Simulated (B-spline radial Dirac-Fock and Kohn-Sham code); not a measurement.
## Magnetic form factor of the 4d shell of Md⁵⁸⁺

System: the Md⁵⁸⁺ ion, configuration 1s2 2s2 2p6 3s2 3p6 3d10 4s2 4p6 4d7.

Method: configuration-average Dirac-Fock orbitals. Computed with an atomic code on a B-spline grid. ⟨j_K⟩ is the integral of the 4d radial density with the spherical Bessel function j_K(4πsr), s = sin θ/λ.

```tsv
s (Å⁻¹)	⟨j0⟩	⟨j2⟩	⟨j4⟩
0	1.0000	0.0000	0.0000
0.05	0.9984	0.0006	0.0000
0.1	0.9937	0.0025	0.0000
0.15	0.9858	0.0057	0.0000
0.2	0.9749	0.0100	0.0000
0.25	0.9611	0.0155	0.0001
0.3	0.9444	0.0220	0.0002
0.35	0.9250	0.0296	0.0003
0.4	0.9030	0.0381	0.0005
0.45	0.8787	0.0474	0.0009
0.5	0.8521	0.0574	0.0013
0.6	0.7933	0.0791	0.0026
0.7	0.7284	0.1023	0.0046
0.8	0.6592	0.1259	0.0074
0.9	0.5876	0.1490	0.0113
1	0.5154	0.1706	0.0161
1.1	0.4444	0.1900	0.0221
1.2	0.3761	0.2065	0.0291
1.4	0.2526	0.2289	0.0457
1.6	0.1522	0.2358	0.0646
```

Radial moments of the shell: ⟨r²⟩ = 0.08598, ⟨r⁴⟩ = 0.01080, ⟨r⁶⟩ = 0.001775 in powers of bohr.
